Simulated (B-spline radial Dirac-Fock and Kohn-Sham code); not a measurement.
Diagram lines of Sg⁹⁴⁺

System: Sg⁹⁴⁺, [Ne] 3s2 (predicted ground configuration).

Calculated with an atomic code on a B-spline grid, using Dirac-Fock (average of configuration) total-energy differences with a finite nucleus, the Breit interaction including its frequency dependence, and self-energy and vacuum-polarisation corrections. A line energy is the difference of two single-hole energies; the list is a selection of electric-dipole transitions between resolved j subshells. The model has no electron correlation.

| line | energy (eV) | wavelength (Å) |
| --- | --- | --- |
| Kα1 (K-L3) | 141535.4 | 0.087599 |
| Kα2 (K-L2) | 133451.8 | 0.092906 |
| Lη (L2-M1) | 24700.1 | 0.50196 |
| Lℓ (L3-M1) | 16616.5 | 0.74615 |
